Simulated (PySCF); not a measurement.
Below is a simulated gas-phase P 2p photoelectron spectrum of `[BH3-][PH+](C)C`.

Every computed line was given a Gaussian of 0.7 eV full width at half maximum and an area set by the number of equivalent atoms (split 2:1 within a doublet); the highest printed point is 100. The calculation used delta-SCF UKS SCAN, pcX-2 on the ionised atom, pcseg-1 elsewhere, spin-free X2C (PySCF 2.14.0).

binding energy (eV), intensity and a bar:
```
    136.5          0 
    136.6          1 
    136.7          3 #
    136.8          8 ##
    136.9         16 #####
    137.0         28 ########
    137.1         46 ##############
    137.2         66 ####################
    137.3         84 #########################
    137.4         97 #############################
    137.5        100 ##############################
    137.6         93 ############################
    137.7         78 ########################
    137.8         62 ###################
    137.9         50 ###############
    138.0         44 #############
    138.1         44 #############
    138.2         48 ##############
    138.3         51 ###############
    138.4         50 ###############
    138.5         45 ##############
    138.6         37 ###########
    138.7         27 ########
    138.8         17 #####
    138.9         10 ###
    139.0          5 ##
    139.1          2 #
    139.2          1 
    139.3          0 
    139.4          0
```

Question: Count the maxima, the lines and the sites behind this envelope.

Answer: The curve has 2 maxima (at 137.5 and 138.3 eV). Under it lie 2 lines from 1 inequivalent phosphorus site, drawn as a 2p3/2, 2p1/2 pair.

Question: Decompose the envelope and assign each component. Numbering: `[BH3-:1][PH+:2]([CH3:3])[CH3:4]`.

Answer: 
| position (eV) | relative area | line | atoms | environment |
| --- | --- | --- | --- | --- |
| 137.47 | 0.67 | P 2p3/2 | P2 | phosphorus bonded to B, 2 C and H |
| 138.37 | 0.33 | P 2p1/2 | P2 | phosphorus bonded to B, 2 C and H |

Question: What are the centre and the root-mean-square width of the whole band?

Answer: The area-weighted mean of the lines is 137.77 eV. Their own spread about it is 0.42 eV (rms) and each Gaussian has σ = 0.7/2.355 = 0.30 eV; the variances add, which gives 0.52 eV.

The curve has no shake-up lines and no vibrational structure. Spin–orbit coupling isn't in the SCF: each 2p doublet comes from a relaxed spin-free hole plus a matrix of the shell (mean-field spin–orbit coupling and the ground-state 2p splitting), with 2p3/2 averaged over its two sublevels. 2p1/2 minus 2p3/2 (ligand field included): P 0.89 eV. Isolated species at its PBE0-D3(BJ)/def2-SVP geometry, gas phase.

The PySCF run behind this (14 atoms in its input) took 22 s on one thread of Arm Neoverse V1, with a peak memory of 0.54 GiB. The host was shared with other jobs, which can slow a run.
